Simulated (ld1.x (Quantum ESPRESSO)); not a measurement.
# LDA (PZ) TM semilocal dataset for cerium, scalar-relativistic all-electron reference.

```json
{
  "Element": "Ce",
  "Generator": "ld1.x (Quantum ESPRESSO) 7.5",
  "Type": "norm-conserving Troullier–Martins (semilocal form)",
  "Functional": "LDA (PZ)",
  "Relativity": "scalar-relativistic",
  "Frozen core": "[Kr] 4d10",
  "Valence charge": "12",
  "Reference configuration": "4f1 5s2 5p6 5d1 6s2 6p0",
  "Partial waves": "5p (bound): rc 2.40 bohr; 5d (bound): rc 2.50 bohr; 4f (bound): rc 0.90 bohr; 5s (bound): rc 2.65 bohr",
  "Local potential": "the s channel",
  "Core correction": "Bessel-smoothed model core inside 0.80 bohr"
}
```

Occupied shells without a wave of their own: 6s. They enter only through the test configuration that unscreens the potential, and ld1.x also counts them in the model core charge.

Calculated quality:

```
Ghost test          : no extra level below or beside the all-electron valence levels (p, d, f, s tested); the semilocal form is local in each channel, so this says nothing of the separable form that plane-wave codes build from it (spherical-Bessel basis up to 400 Ry, 20 bohr box)
Configuration tests : no test is counted, since the test run did not reproduce the reference configuration
```

The potential misses its own reference levels by up to 1.4 eV, so it is not fit for use. ld1.x takes every shell without a wave as core, so the model core holds the 6s electrons as well and exchange and correlation see them twice. This cancels in the reference configuration, but the file is broken for other ones, and its errors say nothing about a proper core correction.

Generation and tests took about 9.3 s on one core of a shared server CPU.
